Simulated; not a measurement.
All-electron atom: the actinium ion Ac35+ in [Kr] 4d10 4f8 (the NIST ground configuration).

Calculated with a radial shooting solver on a logarithmic mesh with Libxc functionals: scalar-relativistic Kohn-Sham, exchange-only LDA, spin-polarised, spherical densities, point nucleus; open shells are filled with parallel spins first (spin-orbit coupling, left out, can overturn this in heavy ions).

Energy parts (hartree):
total: -25033.6688
kinetic: 29181.0925
electron-nucleus: -60619.1267
Hartree: 6779.8342
exchange: -375.4688

Orbitals (lengths in bohr, moments of r in powers of bohr; r(max) is where P^2 peaks; r(90%) holds 90 % of the orbital's charge):
orbital	occ.	eigenvalue (hartree)	r(max)	<r>	r(90%)
1s down	1	-3979.696	0.008610	0.01432	0.0264
1s up	1	-3979.695	0.008610	0.01432	0.0264
2s up	1	-771.8595	0.05078	0.06019	0.0939
2s down	1	-771.8405	0.05078	0.06018	0.0939
2p up	3	-655.4482	0.04303	0.05562	0.0909
2p down	3	-655.4319	0.04303	0.05562	0.0909
3s up	1	-226.1377	0.1434	0.1549	0.227
3s down	1	-225.8212	0.1433	0.1548	0.227
3p up	3	-193.5040	0.1453	0.1583	0.237
3p down	3	-193.1753	0.1452	0.1582	0.236
3d up	5	-163.9200	0.1185	0.1437	0.222
3d down	5	-163.6605	0.1184	0.1435	0.222
4s up	1	-87.10914	0.3152	0.3278	0.467
4s down	1	-86.65720	0.3154	0.3282	0.467
4p up	3	-75.96624	0.3333	0.3476	0.499
4p down	3	-75.54132	0.3335	0.3482	0.500
4d up	5	-64.54033	0.3328	0.3536	0.518
4d down	5	-64.12125	0.3331	0.3544	0.520
4f up	7	-52.77976	0.2823	0.3363	0.508
4f down	1	-52.30530	0.2829	0.3374	0.511
5s up	0	-44.68182	0.6057	0.6044	0.840
5s down	0	-44.45951	0.6070	0.6060	0.842
5p up	0	-40.22173	0.6477	0.6438	0.898
5p down	0	-40.02143	0.6494	0.6458	0.901

The highest occupied level is 4f down at -1423.3 eV. For comparison, the ionisation energy in NIST's Atomic Spectra Database is 1460 eV (theoretical). In exact Kohn-Sham theory the highest level is minus the ionisation energy, but local and semilocal functionals leave it too shallow, through self-interaction and a potential that decays too fast; potentials with the right tail come closer. Summed over all electrons, <r^2> = 4.039 bohr^2, which gives a Langevin (diamagnetic) susceptibility term of -3.2 x 10^-6 cm^3/mol. Spin moment in Bohr magnetons: 6.

Run time: the calculation behind this took 0.24 s of wall time on one thread (processor not recorded).
